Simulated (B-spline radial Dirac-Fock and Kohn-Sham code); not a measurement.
The L3-M23M23 Auger spectrum of Es⁴⁺

System: the Es⁴⁺ ion in the configuration [Rn] 5f9.

Model: relaxed Dirac-Fock hole states (ΔSCF) with Breit and QED corrections and a finite nucleus. Program: an atomic code on a B-spline grid. The two-hole levels come from diagonalising the Coulomb interaction among the jj configurations; intensities are independent-particle Coulomb rates. Kinetic energies are from the vacuum level. The model has no electron correlation. Open outer shells are spectators and are not coupled to the holes.

```tsv
kinetic energy (eV)	J	leading jj holes (weight)	leading LS term (weight)
7069.8	0	M2M2 (1.00)	³P0 (0.66)
8383.6	2	M2M3 (1.00)	¹D2 (0.67)
8396.9	1	M2M3 (1.00)	³P1 (1.00)
9668.6	0	M3M3 (1.00)	¹S0 (0.66)
9695.5	2	M3M3 (1.00)	³P2 (0.67)
```

The intensity is shared as follows: 9695.5 eV 39.2 %, 8383.6 eV 33.8 %, 8396.9 eV 14.8 %, 9668.6 eV 12.2 %, 7069.8 eV 0.0 %.

The strongest line, by its leading LS label ³P2, lies at 9695.5 eV. The mean weight of the leading component is 1.00 in jj and 0.73 in LS coupling, so jj labels describe these levels better.

Values without a named source are computed, but for edge energies of neutral atoms, which are taken from tables.
